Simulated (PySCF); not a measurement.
Deuteron quadrupole couplings in B(CNMe)Me3

Compound: B(CNMe)Me3, C5H12BN.
Cartesian coordinates in Å at the PBE0-D3(BJ)/def2-SVP level; atoms count from 1:
```xyz
19
C5H12BN angstrom
B     -0.0056    0.0042   -0.7998
C      0.0040   -0.0063    0.7841
N      0.0080   -0.0117    1.9469
C      0.0110   -0.0187    3.3525
H      0.5275    0.8751    3.7307
H      0.5281   -0.9160    3.7218
H     -1.0219   -0.0208    3.7293
C      1.5624    0.0123   -1.2692
H      1.5785    0.0218   -2.3725
H      2.1236   -0.8817   -0.9484
H      2.1221    0.9012   -0.9325
C     -0.8000    1.3664   -1.2390
H     -0.8195    1.4001   -2.3419
H     -0.3101    2.2945   -0.8990
H     -1.8496    1.3959   -0.9001
C     -0.7883   -1.3579   -1.2599
H     -1.8355   -1.4067   -0.9161
H     -0.2848   -2.2857   -0.9391
H     -0.8126   -1.3726   -2.3631
```

Level: PBE0/pcSseg-1 (PySCF, non-relativistic); Q(2H) = 0.00286 b; rigid geometry, the same for H and D, with no vibrational averaging.

Question: Tabulate Vzz, the asymmetry η and χzz = 234.96 MHz × Q × Vzz for every hydrogen position.

Answer: 
```
atom  bonded to  bond length (Å)  Vzz (au)     η  χzz (kHz)
  H5         C4            1.099    0.2823  0.08        190
  H6         C4            1.099    0.2823  0.08        190
  H7         C4            1.100    0.2821  0.08        190
  H9         C8            1.103    0.2969  0.02        199
 H10         C8            1.103    0.2976  0.02        200
 H11         C8            1.103    0.2978  0.02        200
 H13        C12            1.104    0.2966  0.02        199
 H14        C12            1.103    0.2976  0.02        200
 H15        C12            1.103    0.2975  0.02        200
 H17        C16            1.103    0.2976  0.02        200
 H18        C16            1.103    0.2974  0.02        200
 H19        C16            1.104    0.2966  0.02        199
```

Question: A static deuteron (I = 1) shows a doublet split by (3/2)χ, (3/4)χ(1 + η) and (3/4)χ(1 − η) with the field along z, y and x of the gradient. What are these for H14?

Answer: With |χ| = 200.0 kHz and η = 0.023: 300, 153 and 147 kHz, to first order and without motion.

Geometry: PBE0-D3(BJ)/def2-SVP; no solvent, vibrations or thermal averaging. A larger basis could move these couplings by a tenth or more.

The PBE0/pcSseg-1 NMR shielding run behind this (19 atoms in its input) needed 32 s of wall time on one thread of Arm Neoverse V1, with a peak memory of 1.1 GiB. The host was shared with other jobs.
